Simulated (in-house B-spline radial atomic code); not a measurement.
Configurations of Cm²⁺, with energies counted from [Rn] 5f8. Level of theory: Dirac-Hartree-Fock, average of configuration, Fermi nucleus of rms radius 5.81532 fm; calculated with an all-electron radial atomic-structure program (B-spline basis). Energies include first-order Breit, QED and recoil terms.

Occupations are held fixed; configurations that lie above the ionisation limit could autoionise.

```tsv
configuration	E - E(ref) (eV)	highest orbital	its <r> (bohr)
[Rn] 5f7 9s1	14.384	9s1/2	10.79
[Xe] 4f14 5d10 5f8 6s2 6p5 10g1	41.568	10g7/2	46.57
[Xe] 4f14 5d9 5f9 6s2 6p6	120.2	5f7/2	1.244
[Xe] 4f14 5d9 5f8 6s2 6p6 9p1	136.34	9p3/2	12.76
[Xe] 4f14 5d9 5f8 6s2 6p6 10s1	137.29	10s1/2	15.92
[Xe] 4f14 5d9 5f8 6s2 6p6 10p1	137.81	10p3/2	18.38
[Xe] 4f14 5d9 5f8 6s2 6p6 9g1	139.64	9g7/2	37.09
[Xe] 4f14 5d9 5f8 6s2 6p6 10g1	139.93	10g7/2	46.58
```

(1) Order these further configurations by energy, lowest first.
A. [Rn] 5f7 6g1
B. [Rn] 5f7 8s1
C. [Xe] 4f14 5d10 5f8 6s2 6p5 6d1
D. [Rn] 5f7 10s1
E. [Xe] 4f14 5d9 5f8 6s2 6p6 7s1

(2) How far above the reference does [Xe] 4f14 5d10 5f8 6s2 6p5 8d1 lie?

(3) How far above the reference does [Xe] 4f14 5d10 5f8 6s2 6p5 9g1 lie?

(4) How far above the reference does [Rn] 5f7 8g1 lie?

Answers

(1) B (10.705 eV), D (16.248 eV), A (16.698 eV), C (25.417 eV), E (122.37 eV).

(2) 37.528 eV; its least bound orbital is 8d5/2 with <r> = 10.86 bohr.

(3) 41.28 eV; its least bound orbital is 9g7/2 with <r> = 37.08 bohr.

(4) 18.188 eV; its least bound orbital is 8g7/2 with <r> = 28.6 bohr.

Timing: 17 timed runs behind this took 1.7 to 7.4 s of wall time each (median 1.9 s), on one thread (processor not recorded).
